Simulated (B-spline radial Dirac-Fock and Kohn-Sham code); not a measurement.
# Magnetic form factor of the 5f shell of Pa

System: the free protactinium atom, [Rn] 5f2 6d2 7s1 (an excited configuration).

The run's input, task.json:

```json
{"items": [{
  "Z": 91,
  "q": 0,
  "cfg": [[1, 0, 2], [2, 0, 2], [2, 1, 6], [3, 0, 2], [3, 1, 6], [3, 2, 10], [4, 0, 2], [4, 1, 6], [4, 2, 10], [4, 3, 14], [5, 0, 2], [5, 1, 6], [5, 2, 10], [5, 3, 2], [6, 0, 2], [6, 1, 6], [6, 2, 2], [7, 0, 1]],
  "A": 231,
  "rrms": 5.6995,
  "do": ["scatter"],
  "s": [0.0, 0.05, 0.1, 0.15, 0.2, 0.25, 0.3, 0.35, 0.4, 0.45, 0.5, 0.6, 0.7, 0.8, 0.9, 1.0, 1.1, 1.2, 1.4, 1.6, 1.8, 2.0, 2.5, 3.0, 3.5, 4.0, 5.0, 6.0],
  "pz": [0, 0.1, 0.14, 0.21, 0.3, 0.43, 0.63, 0.9, 1.3, 1.9, 2.7, 3.9, 5.7, 8.2, 12.0, 17.0, 25.0, 35.0, 51.0, 74.0, 110.0],
  "hv_scatter": [2000, 10000, 17479.3, 20000, 30000, 100000, 200000, 500000]
}]}
```

Launch: `python xray_run.py task.json out`

The computed values come from a radial atomic solver: configuration-average Dirac-Fock orbitals. ⟨j_K⟩ is the integral of the 5f radial density with the spherical Bessel function j_K(4πsr), s = sin θ/λ.

```
s (Å⁻¹)     ⟨j0⟩     ⟨j2⟩     ⟨j4⟩    ⟨j6⟩
      0   1.0000   0.0000   0.0000  0.0000
   0.05   0.9451   0.0216   0.0003  0.0000
    0.1   0.8042   0.0731   0.0036  0.0002
   0.15   0.6261   0.1296   0.0131  0.0012
    0.2   0.4515   0.1732   0.0282  0.0041
   0.25   0.3023   0.1975   0.0461  0.0091
    0.3   0.1859   0.2035   0.0638  0.0158
   0.35   0.1014   0.1952   0.0788  0.0236
    0.4   0.0443   0.1774   0.0901  0.0318
   0.45   0.0085   0.1544   0.0971  0.0396
    0.5  -0.0114   0.1294   0.1000  0.0466
    0.6  -0.0218   0.0820   0.0958  0.0566
    0.7  -0.0138   0.0449   0.0829  0.0611
    0.8  -0.0016   0.0200   0.0663  0.0605
    0.9   0.0086   0.0054   0.0495  0.0562
      1   0.0152  -0.0016   0.0347  0.0496
    1.1   0.0181  -0.0037   0.0227  0.0419
    1.2   0.0184  -0.0030   0.0136  0.0341
    1.4   0.0144   0.0014   0.0029  0.0202
    1.6   0.0087   0.0057  -0.0008  0.0103
```

Radial moments of the shell: ⟨r²⟩ = 3.108, ⟨r⁴⟩ = 24.27, ⟨r⁶⟩ = 446.5 in powers of bohr.
